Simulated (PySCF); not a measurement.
# Simulated absorption spectrum

Compound: C₆H₁₁NO.
Atom-mapped SMILES: `[CH3:1][C:2]([CH3:3])=[CH:4][CH2:5][NH:6][CH:7]=[O:8]` (hydrogens: H9, H10, H11 on C1; H12, H13, H14 on C3; H15 on C4; H16, H17 on C5; H18 on N6; H19 on C7)

Computed with TDDFT PBE0/def2-SVPD, vertical, gas phase, core orbitals frozen in the response in PySCF 2.14.0, density-fitted response routines. One conformer (not necessarily the lowest) at the GFN2-xTB geometry, without solvent, vibrations or thermal averaging. Torsions of this conformer, `[CH3:1][C:2]([CH3:3])=[CH:4][CH2:5][NH:6][CH:7]=[O:8]`: C2–C4–C5–N6 -112°, C4–C5–N6–C7 -116°, C5–N6–C7–O8 -3°.

Computed states:

```
state  E (eV)       f
   S1    5.77  0.0081
   S2    6.36   0.051
   S3    6.50   0.193
   S4    6.78   0.039
   S5    6.87   0.190
   S6    7.00   0.063
```

Broadening: Gaussians 0.3 eV wide at half height, area fixed by f = 4.319×10⁻⁹ ∫ε dν̃. The width is an assumption, not a result. The curve ends short of the highest state used, and states not computed would add to its high-energy end.

Q: Give the broadened spectrum and its maxima.

A: 
E (eV), ε (L mol⁻¹ cm⁻¹) and a bar:
```
     5.32          1 
     5.37          5 
     5.41         13 
     5.46         37 
     5.51         89 
     5.55        161 
     5.60        294 #
     5.65        462 #
     5.69        593 #
     5.74        705 #
     5.79        719 #
     5.84        629 #
     5.88        509 #
     5.93        351 #
     5.98        251 
     6.02        260 
     6.07        467 #
     6.12       1038 ##
     6.16       1903 ###
     6.21       3703 ######
     6.26       6468 ###########
     6.30       9353 ################
     6.35      13463 #######################
     6.40      17349 ##############################
```

Maxima: 215 nm (5.77 eV), ε about 730, made up of S1 (100%) (ε in L mol⁻¹ cm⁻¹; maxima over ε = 5, shares over 10%). At its high-energy end, 6.40 eV, the curve is still rising (ε about 17000, from S2 and S3).

Q: Coming from long wavelengths, where does ε first pass 100 L mol⁻¹ cm⁻¹?

A: At about 225 nm (5.52 eV), 0.25 eV below S1.

Q: What would ε be at 5.77 eV, the highest of these maxima, with half the width (0.15 eV)?

A: About 1450 L mol⁻¹ cm⁻¹ against 726, a factor of about 2.00; a lone state at its own centre would give exactly 2.

Q: On this curve, what absorbance would a 10⁻³ mol/L sample give at 222 nm over a 1 cm path?

A: 222 nm is 5.585 eV, where ε is about 250 L mol⁻¹ cm⁻¹, so A = ε c l ≈ 0.25 (Beer–Lambert, with the gas-phase spectrum and the assumed width).

The TDDFT PBE0/def2-SVPD run behind this (19 atoms in its input) took 1.8 min on one thread of Arm Neoverse N1, with a peak memory of 1 GiB. The host was shared with other jobs, which can slow a run.
